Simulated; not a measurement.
Values are calculated unless marked as measured or tabulated.
Task: All-electron atom: Fr in [Rn] 7s1. Code: a radial shooting solver on a logarithmic mesh with Libxc functionals. Model: scalar-relativistic Kohn-Sham, PBE, spin-polarised, spherical densities, finite nucleus; open shells are filled with parallel spins first (spin-orbit coupling, left out, can overturn this in heavy ions); Fermi nuclear charge, rms radius 5.6951 fm. Some entries of the table are withheld. Estimate them.

| orbital | occ. | eigenvalue (eV) | <r> (bohr) | <1/r> (bohr^-1) |
|---|---|---|---|---|
| 1s up | 1 | -101308.7 | 0.01480 | 111.3 |
| 1s down | 1 | -101308.7 | 0.01480 | 111.3 |
| 2s up | 1 | -18535.38 | 0.06222 | 26.21 |
| 2s down | 1 | -18535.37 | 0.06222 | 26.21 |
| 2p up | 3 | -15675.99 | 0.05719 | 22.50 |
| 2p down | 3 | -15675.99 | 0.05719 | 22.50 |
| 3s up | 1 | -4572.345 | 0.1605 | 9.697 |
| 3s down | 1 | -4572.344 | 0.1605 | 9.697 |
| 3p up | 3 | -3766.005 | 0.1635 | 8.639 |
| 3p down | 3 | -3766.003 | 0.1635 | 8.639 |
| 3d up | 5 | -3003.863 | 0.1484 | 8.065 |
| 3d down | 5 | -3003.862 | 0.1484 | 8.065 |
| 4s up | 1 | -1106.139 | 0.3502 | 4.207 |
| 4s down | 1 | -1106.137 | 0.3502 | 4.207 |
| 4p up | 3 | -842.0798 | 0.3751 | 3.747 |
| 4p down | 3 | -842.0769 | 0.3751 | 3.747 |
| 4d up | 5 | -555.3772 | 0.3914 | 3.380 |
| 4d down | 5 | -555.3739 | 0.3914 | 3.380 |
| 4f up | 7 | -244.1685 | 0.3971 | 3.019 |
| 4f down | 7 | -244.1651 | 0.3971 | 3.019 |
| 5s up | 1 | -221.4953 | 0.7501 | 1.840 |
| 5s down | 1 | -221.4899 | 0.7501 | 1.840 |
| 5p up | 3 | -143.5250 | 0.8475 | 1.588 |
| 5p down | 3 | -143.5173 | 0.8475 | 1.588 |
| 5d up | 5 | -57.5987 | 1.034 | 1.272 |
| 5d down | 5 | -57.5845 | 1.034 | 1.272 |
| 6s up | 1 | -28.3903 | 1.764 | (1) |
| 6s down | 1 | -28.3553 | 1.762 | (2) |
| 6p up | 3 | (3) | 2.267 | 0.5643 |
| 6p down | 3 | (4) | 2.252 | 0.5677 |
| 7s up | 1 | -2.3538 | 5.450 | 0.2280 |
| 7p up | 0 | -0.7269 | 8.357 | (5) |
| 6d up | 0 | -0.3609 | 6.896 | 0.1966 |

Result: 
(1) 6s up <1/r> (bohr^-1): 0.7367
(2) 6s down <1/r> (bohr^-1): 0.7374
(3) 6p up eigenvalue (eV): -12.2221
(4) 6p down eigenvalue (eV): -12.1165
(5) 7p up <1/r> (bohr^-1): 0.1471

Run time: the run behind this took 0.43 s of wall time on one thread (processor not recorded).
